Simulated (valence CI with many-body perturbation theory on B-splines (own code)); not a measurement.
# Which ion has this spectrum?

A relativistic CI+MBPT calculation for an atom or ion with 49 electrons gives these levels (cm⁻¹):

```tsv
J	Parity	E	g
9/2	odd	0	0.82
3/2	odd	86388	0.82
5/2	odd	143641	0.82
11/2	odd	396952	0.97
9/2	odd	438982	0.98
13/2	odd	472482	0.98
5/2	odd	474555	1.00
7/2	odd	477766	0.98
3/2	odd	478074	1.22
15/2	odd	510011	1.00
7/2	odd	520542	1.06
5/2	odd	541236	1.07
1/2	odd	541894	0.20
3/2	odd	542597	1.03
```

The energies are calculated, and their last digits are not significant.

Q: Which is it?
A. Mc66+
B. Nh64+
C. Cn63+
D. Og69+

A: A. Mc66+, ground level (4f5/2^3) J=9/2.

Time and hardware: the calculation behind this took 78 s (wall time) on one thread of Intel Xeon at 2.3 GHz. The host was shared with other jobs, which can slow a run.
